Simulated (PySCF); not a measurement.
C₆H₁₃O, doublet, at a GFN2-xTB geometry; MP2/STO-3G in PySCF.

Starting point, a job that works:

Here is a job for PySCF.
```python
from pyscf import gto, scf, mp

mol = gto.M(
    atom='''
C    -2.13401126   -1.15750947    0.89014235
C    -1.01991769   -0.58716968    0.01233565
C    -1.60292900    0.46154716   -0.96106109
C     0.04985495    0.02042341    0.83743466
C     1.42337374    0.31101235    0.34457205
C     1.96300372   -0.69874433   -0.66265601
O     1.47385920    1.59557992   -0.30265404
H    -2.58626910   -0.37155628    1.49133412
H    -1.73886860   -1.91818758    1.55937170
H    -2.90898146   -1.60755191    0.27401043
H    -0.60014975   -1.39612906   -0.59501737
H    -2.08518019    1.26142492   -0.40337419
H    -0.81171411    0.89063049   -1.56986026
H    -2.33956438   -0.00333957   -1.61238938
H    -0.24573898    0.49972992    1.75916002
H     2.10543560    0.34767732    1.21355023
H     1.37670832   -0.66517776   -1.57580281
H     1.93362914   -1.70003459   -0.24220522
H     2.98969439   -0.44243316   -0.90852479
H     1.04387866    2.24295108    0.26637435
''',
    basis='sto-3g',
    spin=1,
    verbose=4,
)

mf = scf.UHF(mol)
mf.kernel()

pt = mp.MP2(mf)
pt.kernel()
print('E(MP2) = %.10f' % pt.e_tot)
```

It converges to -306.13657 Eh.

Edit:
```diff
 mf = scf.UHF(mol)
-mf.kernel()
+mf.kernel
+print('E =', mf.e_tot)
```

**Question.** What happens when this is run?

**Answer.** mf.kernel was named but not called. The script prints E = 0, as no SCF has run by then; the correlated step runs the SCF itself and ends at -306.13657 Eh, so the printed SCF energy alone is wrong.

Edit:
```diff
     spin=1,
+    max_memory=4,
 )
```

**Question.** Predict the outcome of the edited job.

**Answer.** max_memory was typed in GB, but PySCF reads MB. The program accepts it and gives the same energy as the correct input, -306.13657 Eh, so here the slip costs only time: roughly 15 s against about 1 s (rough timings on shared cores).
